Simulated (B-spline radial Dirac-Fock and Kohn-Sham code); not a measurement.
**Cross section and asymmetry of the 6s subshell of Ac⁷⁺**

System: actinium as Ac⁷⁺ in the configuration [Xe] 4f14 5d10 6s2 6p2. The computed 6s threshold is 118.0 eV; without correlation, outer thresholds are uncertain by 1 to 2 eV. With an open shell the threshold is an average over the terms of the final ion.

Model: a relativistic central-field model (Hartree-Slater potential of the initial state, Latter tail, multipole expansion of the photon field, Dirac-Fock thresholds). Program: a radial finite-basis atomic code. Interchannel coupling and autoionising resonances are not included, so magnitudes near threshold are approximate.

| kinetic energy (eV) | σ (Mb) | β |
| --- | --- | --- |
| 1.5 | 0.0616 | 0.43 |
| 2.3 | 0.0613 | 0.45 |
| 3.7 | 0.0607 | 0.47 |
| 5.7 | 0.0599 | 0.50 |
| 9.0 | 0.0585 | 0.55 |
| 14.0 | 0.0550 | 0.58 |
| 21.9 | 0.0504 | 0.60 |
| 34.2 | 0.0503 | 0.80 |
| 53.5 | 0.0453 | 0.95 |
| 83.7 | 0.0381 | 1.11 |
| 130.9 | 0.0293 | 1.25 |
| 204.6 | 0.0206 | 1.36 |
| 319.9 | 0.0141 | 1.48 |

The cross section shows no minimum in this range. It is largest at the lowest energy, 0.0616 Mb. β ranges from 0.43 (at 1.5 eV) to 1.54.

Run: 9.5 s of CPU time on 1 thread of Neoverse-N1 (shared host), peak memory 0.40 GiB.
